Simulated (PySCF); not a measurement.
Intended: C₆H₁₅B, triplet, geometry from GFN2-xTB (a higher spin typed on purpose: for a closed-shell molecule this is an excited state), CASSCF(8,7)/STO-3G (PySCF).

Here is a job for PySCF.
```python
from pyscf import gto, scf, mcscf
import numpy

mol = gto.M(
    atom='''
B    -0.21091394   -0.48703292    0.06994982
C     1.15283745    0.18675022   -0.69712914
C     1.21314088   -0.31545279   -2.12005661
H     2.03421767   -0.12320587   -0.14229866
H     1.07066817    1.27288082   -0.66586656
H     0.36791463    0.03780650   -2.70316294
H     1.23161053   -1.40211134   -2.15457013
H     2.12919699    0.05461760   -2.58782238
C    -1.58754273    0.00340456   -0.59669382
C    -1.82436345    1.52228084   -0.62140353
H    -2.39334650   -0.44623692   -0.00338618
H    -1.73710932   -0.37295828   -1.61244950
H    -1.11609447    2.01133448   -1.28763487
H    -1.70618134    1.94610086    0.37400213
H    -2.82895880    1.75621173   -0.97548101
C     0.12498825   -0.11843476    1.64604061
C     1.02122506   -1.10766792    2.36853220
H    -0.87725489   -0.14793957    2.08016654
H     0.52258900    0.89145845    1.78309205
H     2.03113433   -1.09003926    1.96246320
H     0.63362585   -2.11984512    2.27836140
H     1.09084522   -0.85819027    3.42909979
''',
    basis='sto-3g',
    spin=2,
    verbose=3,
)

mf = scf.ROHF(mol)
mf.kernel()
mc = mcscf.CASSCF(mf, 7, 8)
mc.fix_spin_(ss=2.0)
mc.max_cycle_macro = 1
mc.kernel()
occ = numpy.linalg.eigvalsh(mc.fcisolver.make_rdm1(mc.ci, mc.ncas, mc.nelecas))[::-1]
ss = mc.fcisolver.spin_square(mc.ci, mc.ncas, mc.nelecas)[0]
print('natural occupations', occ.round(4), ' <S^2>', round(ss, 4))
```

It wrote (shortened):

```
converged SCF energy = -257.383600927165
CASSCF energy = -257.385524006700
CASCI E = -257.385524006700  E(CI) = -11.1477505059242  S^2 = 2.0000000
natural occupations [1.9999e+00 1.9992e+00 1.9982e+00 1.0004e+00 9.9980e-01 2.2000e-03
 3.0000e-04]  <S^2> 2.0
```

Q: Find the mistake and give the fix.

A: max_cycle_macro is too small. The CASSCF stops unconverged after one macro iteration, at -257.38552 Eh, barely below the ROHF energy of -257.38360 Eh. The lines shown carry no warning (the word "converged" refers to the ROHF step), so check `mc.converged`. Mend: leave the default.
```diff
 mc.fix_spin_(ss=2.0)
-mc.max_cycle_macro = 1
 mc.kernel()
```
The mended run converges to -257.41704 Eh.
